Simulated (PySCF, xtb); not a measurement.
Ga(H)(Cl)2(NH3) (Cl2GaH4N), SMILES N.[Cl][GaH][Cl] (of its parts, which are bonded in the computed structure), neutral, multiplicity 1.

Harmonic wavenumbers (cm⁻¹) from xtb with GFN2-xTB at its own minimum, in rising order: 87, 90, 102, 117, 258, 344, 372, 379, 414, 532, 543, 1213, 1476, 1480, 1712, 3338, 3359, 3371.

What does PySCF 2.14.0 with PBE-D3(BJ)/def2-SVP give at its own minimum? (An estimate is asked for; the answer gives what the named calculation found.)

118, 122, 126, 144, 350, 378, 391, 509, 565, 639, 645, 1133, 1550, 1572, 1957, 3363, 3491, 3512. Paired by order, the mean absolute difference is 85 cm⁻¹ and the zero-point energies are 27.4 and 29.4 kcal/mol.
